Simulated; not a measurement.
Results of a calculation; reference values are marked as such.
Ca, configuration [Ar] 4s1.5 5s0.5 (fractional occupations, a model configuration). Code: a radial shooting solver on a logarithmic mesh with Libxc functionals. Model: non-relativistic Kohn-Sham, PBE, spin-unpolarised, spherical densities, point nucleus.

Unscreened Slater integrals over Kohn-Sham orbitals (eV).

| integral | value |
|---|---|
| F0(5s,5s) | 2.1507 |
| F0(5s,4s) | 2.7064 |
| G0(5s,4s) | 0.12058 |
| F0(5s,3p) | 2.8629 |
| G1(5s,3p) | 0.047999 |
| F0(5s,3s) | 2.8689 |
| G0(5s,3s) | 0.032980 |
| F0(4s,4s) | 6.3897 |
| F0(4s,3p) | 8.2011 |
| G1(4s,3p) | 0.51571 |
| F0(4s,3s) | 8.2609 |
| G0(4s,3s) | 0.34852 |
| F0(3p,3p) | 19.376 |
| F2(3p,3p) | 9.7209 |
| F0(3p,3s) | 20.189 |
| G1(3p,3s) | 13.410 |
| F0(3s,3s) | 21.111 |

Timing: the calculation behind this took 0.07 s of wall time on one thread (processor not recorded).
